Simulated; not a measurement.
Coupled-cluster diagnostics for Ge2C5.

Geometry of the singlet (r2SCAN-D4/def2-SVP):

```
atom   x (Å)   y (Å)   z (Å)
 Ge1  -0.130  -2.065  -0.133
 Ge2   0.889   2.326  -0.170
  C3  -1.161  -0.074   0.514
  C4   1.029  -0.226  -0.038
  C5  -0.056   0.763   0.351
  C6  -1.721  -1.218   0.633
  C7   1.151   0.495  -1.156
```

Correlated methods freeze 23 core orbitals; core or outer-core shells of Ge are correlated, in sets that lack core-valence functions. Another isomer (singlet) lies 1.29 eV lower at PBE0-D4/def2-TZVP; other spin states weren't run for this one.

Q: Estimate the CCSD(T) correlation energy, the shares of MP2 and (T), T1 and the reference's ⟨S²⟩ for: charge 0, singlet, own geometry in def2-SVP; and the rough time on 4 threads of Arm Neoverse V1 on a shared host.

A: 
| state | basis | correlation (eV) | MP2 share (%) | (T) share (%) | T1 | ⟨S²⟩ (pure) | wall time | remarks |
| --- | --- | --- | --- | --- | --- | --- | --- | --- |
| charge 0, singlet, own geometry | def2-SVP | -30.059 | 95.0 | 5.7 | 0.023 | 0.00 (0.00) | 26 s | large T1, restricted SCF unstable |
Customary marks for T1 are 0.02 (closed shells), 0.045 (open shells) and about 0.05 (3d metals). T1 exceeds 0.02 in 1 of 1 rows and 0.045 in 0; the higher it lies, the less the single-reference result can be trusted.
